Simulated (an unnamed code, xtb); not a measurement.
One start relaxed at several levels (xtb for GFN2-xTB, else the unnamed code in def2-TZVP; the unnamed code runs unrestricted): C2H7Si (intended: SMILES [CH2][SiH2]C), all coordinates scaled by 1.25.

```xyz
10

C     -0.6746     1.6272    -1.2118
Si     0.6270    -0.1964    -0.6650
C     -0.0428    -1.0156     1.4654
H     -0.2411     2.6104    -2.0166
H     -1.9273     1.7929    -0.7563
H      0.4140    -1.5495    -1.8976
H      2.4009     0.2827    -0.6414
H      0.5499    -0.3177     2.4700
H      0.2828    -2.3261     1.6204
H     -1.3888    -0.9078     1.6331
```
Charge 0, spin multiplicity 2.

Bonds are judged by distance (1.2 times the sum of covalent radii, 1.32 for bridging hydrogen, 1.5 where pieces are held stiffly; atoms across a flat four-ring of two O, N, S or halogen bridges, and doubly bridged s-block atoms, are not joined).

The multiplicity alone is fixed; the levels may sit in different spatial states.

```json
[
 {"level": "GFN2-xTB", "first stationary point": "minimum", "lowering from it (kcal/mol)": "0.0", "final structure": "same bonds", "point group": "Cs", "C–Si bonds (Å)": "1.846 to 1.897", "C–H bonds (Å)": "1.076 to 1.086", "Si–H bonds (Å)": "1.473", "lowest mode (cm⁻¹)": "48", "rough cost (core-s, shared machine)": "-"},
 {"level": "PBE", "first stationary point": "minimum", "lowering from it (kcal/mol)": "0.0", "final structure": "same bonds", "point group": "C1", "C–Si bonds (Å)": "1.849 to 1.882", "C–H bonds (Å)": "1.093 to 1.100", "Si–H bonds (Å)": "1.501 to 1.506", "lowest mode (cm⁻¹)": "42", "rough cost (core-s, shared machine)": "200"},
 {"level": "B3LYP (VWN5)", "first stationary point": "minimum", "lowering from it (kcal/mol)": "0.0", "final structure": "same bonds", "point group": "C1", "C–Si bonds (Å)": "…", "C–H bonds (Å)": "…", "Si–H bonds (Å)": "…", "lowest mode (cm⁻¹)": "41", "rough cost (core-s, shared machine)": "300"}
]
```

Task: Estimate the withheld B3LYP (VWN5) entries.

Result: 
- B3LYP (VWN5), C–Si bonds (Å): 1.847 to 1.879
- B3LYP (VWN5), C–H bonds (Å): 1.085 to 1.093
- B3LYP (VWN5), Si–H bonds (Å): 1.487 to 1.491

GFN2-xTB: Another start of this set ends 17.2 kcal/mol lower at this level (CC[SiH2]; C1).
GFN2-xTB: This xTB method has no spin polarisation; the multiplicity only sets the occupations.
PBE: Another start of this set ends 1.36 kcal/mol lower at this level (CC[SiH2]; C1).
PBE, B3LYP (VWN5): At the end point <S²> = 0.75.
